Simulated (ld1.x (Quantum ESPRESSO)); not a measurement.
Building the RRKJ potential for Pr (Z = 59) (LDA (PZ), fully relativistic).

ld1.x (Quantum ESPRESSO) 7.5 was run on this input:

```
&input
   title='Pr', zed=59., rel=2, dft='PZ', iswitch=3,
   config='[Xe] 4f3 5d0 6s1 6p0', rel_dist='average',
   nld=7, rlderiv=4.30, eminld=-4.0, emaxld=5.0, deld=0.02
 /
 &inputp
   pseudotype=2, tm=.false., rho0=0.005, lloc=-1, rcloc=0.75,
   nlcc=.false.,
   file_pseudopw='Pr.UPF', file_wfcaegen='ae.wfc', file_wfcncgen='nc.wfc', file_beta='beta', file_chi='chi'
 /
4
6S  1  0   1.00   0.00  2.95  2.95  0.0
5P  2  1   6.00   0.00  2.05  2.05  0.0
5D  3  2   0.00   0.00  3.95  3.95  0.0
4F  4  3   3.00   0.00  0.95  0.95  0.0
 &test
   configts(1)='4f3 5p6 5d0 6s1 6p0'
 /
```

Command:

```bash
ld1.x < Pr.in > Pr.out
```

The program printed (shortened: banner, matrices, multipoles, cross overlaps and the repeated all-electron block are left out):

```
[... start of the log left out ...]
     ------------------------ End of All-electron run ------------------------

     --------------------- Generating NC pseudopotential ---------------------

      Generating local potential from pseudized AE potential:
      Matching radius rcloc =   0.7500

      Local pseudo, rcloc= 0.758 Estimated cut-off energy=    42.56 Ry

     Fully relativistic calculation: |psi|^2

     Wfc 6S LC norm =  0.99996845 SC norm =  0.00003043 missing  0.00000112

     Wfc 5P LC norm =  0.99983307 SC norm =  0.00016692 missing  0.00000000

     Wfc 5P LC norm =  0.99984881 SC norm =  0.00015118 missing  0.00000002

     Wfc 5D LC norm =  0.99994102 SC norm =  0.00005895 missing  0.00000003

     Wfc 5D LC norm =  0.99994342 SC norm =  0.00005559 missing  0.00000100

     Wfc 4F LC norm =  0.99966109 SC norm =  0.00033891 missing  0.00000000

     Wfc 4F LC norm =  0.99966802 SC norm =  0.00033191 missing  0.00000007
     Message from routine compute phi:
     negative determinant

      ld=   0.406477 f2ae  0.413645 faenor  0.183368
           0        1256        1255   99.232199771706007

 %%%%%%%%%%%%%%%%%%%%%%%%%%%%%%%%%%%%%%%%%%%%%%%%%%%%%%%%%%%%%%%%%%%%%%%%%%%%%%
     Error in routine compute_chi (1):
     n is too large
 %%%%%%%%%%%%%%%%%%%%%%%%%%%%%%%%%%%%%%%%%%%%%%%%%%%%%%%%%%%%%%%%%%%%%%%%%%%%%%

     stopping ...
```

The run stopped because the Bessel-function wave could not be built (negative determinant in compute_phi), and the routine for χ then failed on it.

The run took about 0.7 s on one core of a shared server CPU.
